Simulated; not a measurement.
Calculated with an electronic-structure code (gas phase, PBE0-D4/def2-TZVP geometries, no zero-point term in ΔE). CCSD(T)/CBS is the MP2 limit (def2-TZVPP, def2-QZVPP) plus CCSD(T) − MP2 in def2-TZVPP, frozen cores. This one scheme is used for every species. Functionals use def2-TZVPP. B3LYP here is the variant with VWN-RPA as its local correlation; programs differ in this. Each species was taken in one conformer, which may not be the lowest.

Consider the ligand exchange at the Si–C bond: `OC([SiH3])O[SiH3]` + `C#CO` → `C#CO[SiH3]` + `OCO[SiH3]`.

`OC([SiH3])O[SiH3]`:

Z-matrix (Å, degrees):
```
C
Si 1 1.910
O 1 1.409 2 107.5
O 1 1.405 2 112.5 3 123.5
H 1 1.098 2 111.3 3 -120.0
H 2 1.486 1 109.4 3 172.3
H 2 1.484 1 111.0 3 50.7
H 2 1.489 1 106.7 3 -69.5
Si 3 1.658 1 121.7 2 176.8
H 4 0.963 1 108.7 2 -52.6
H 9 1.485 3 112.2 1 -79.2
H 9 1.482 3 105.5 1 161.9
H 9 1.488 3 109.8 1 42.5
```

`C#CO`:

Cartesian coordinates in Å:
```
C 0.339 1.060 0.009
C -0.107 -0.043 -0.131
O -0.629 -1.215 -0.347
H 0.739 2.036 0.139
H -0.342 -1.838 0.331
```

`C#CO[SiH3]`:

Cartesian coordinates in Å:
```
C 0.233 0.032 2.271
C 0.469 -0.236 1.127
O 0.741 -0.537 -0.099
Si -0.192 0.016 -1.384
H 0.031 0.263 3.288
H 0.463 -0.557 -2.578
H -0.167 1.497 -1.400
H -1.579 -0.478 -1.226
```

`OCO[SiH3]`:

Cartesian coordinates in Å:
```
O -0.028 2.277 0.378
C 0.164 1.074 -0.272
O -0.244 0.009 0.550
Si -0.283 -1.565 0.074
H 0.510 2.279 1.176
H 1.220 0.926 -0.549
H -0.447 1.117 -1.180
H -0.785 -2.338 1.232
H -1.183 -1.739 -1.100
H 1.076 -2.038 -0.310
```

Is it downhill or uphill in electronic energy at CCSD(T)/CBS, and by how much? (Best estimate.)

Computed: Downhill: ΔE = -110.6 kJ/mol.

What do these levels give: r2SCAN-D4, PBE0-D4, ωB97M-V, PBE, r2SCAN, B3LYP, HF/def2-TZVPP, SCS-MP2/def2-TZVPP, CCSD/def2-TZVPP, MP2/def2-QZVPP, SCS-MP2/def2-QZVPP, HF/CBS(def2)? (Estimate.)

The calculation gave: r2SCAN-D4 -106.7, PBE0-D4 -101.3, ωB97M-V -106.0, PBE -96.9, r2SCAN -107.8, B3LYP -115.2, HF/def2-TZVPP -137.7, SCS-MP2/def2-TZVPP -119.5, CCSD/def2-TZVPP -114.5, MP2/def2-QZVPP -116.5, SCS-MP2/def2-QZVPP -120.1, HF/CBS(def2) -140.0 kJ/mol.

Largest T1 diagnostic among the species: 0.013.

The D4 term adds +5.9 kJ/mol with B3LYP and +3.3 kJ/mol with PBE0; it sums over pairs of atoms, weighted by their polarisabilities, and B3LYP, whose exchange is more repulsive, gets the larger term. From PBE to PBE0 (25 % exact exchange), in def2-TZVPP and without D4, ΔE moves by −7.7 kJ/mol.

Wall times of runs on species here (5 to 13 atoms): PBE0-D4/def2-TZVPP single point (4 runs), 0.45 to 4.6 s each on 2 to 4 threads; B97M-V/def2-TZVPP single point (3 runs), 1.4 to 12 s each on 2 to 4 threads; wB97M-V/def2-TZVPP single point (4 runs), 1.7 to 17 s each on 2 to 4 threads; MP2/def2-QZVPP single point (3 runs), 13 to 36 s each on 2 to 4 threads; CCSD(T)/def2-QZVPP single point, 33 s on 4 threads; CCSD(T)/def2-TZVPP single point (4 runs), 2.7 s to 5.6 min each on 2 to 4 threads. They ran on Arm Neoverse V1 or Arm Neoverse V2. The hosts were shared, so the times are rough. The program was a development build.
